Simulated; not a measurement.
Input:

Input:
```yaml
crystal:
  periodic: [false, false, false]
  atoms:
    - {symbol: C, position_ang: [1.57040445, -0.04344652, -0.03036290]}
    - {symbol: C, position_ang: [0.10254150, 0.01244007, 0.02963912]}
    - {symbol: C, position_ang: [-0.99963939, 0.60743053, 0.41802307]}
    - {symbol: C, position_ang: [-1.14161655, -0.63894360, -0.32741303]}
    - {symbol: H, position_ang: [1.92022337, -0.98806657, 0.39556240]}
    - {symbol: H, position_ang: [1.90552433, -0.02517291, -1.07068165]}
    - {symbol: H, position_ang: [2.03366708, 0.78345207, 0.50775717]}
    - {symbol: H, position_ang: [-1.47187100, 1.42186046, 0.93870261]}
    - {symbol: H, position_ang: [-1.57768374, -0.81695595, -1.31065798]}
basis:
  gaussian:
    orbitals: def2-TZVP
hamiltonian:
  xc: b3lyp
  dispersion: d3bj
magnetization: {spin_polarized: true, initial_magnetization: 1}
phonons: {temperatures: {t_min: 298.15, t_max: 298.15, t_step: 100}}
```

Question: Predict the final energy.

Answer: -155.34922 Eh (B3LYP-D3(BJ)/def2-TZVP). The basis has 154 functions.
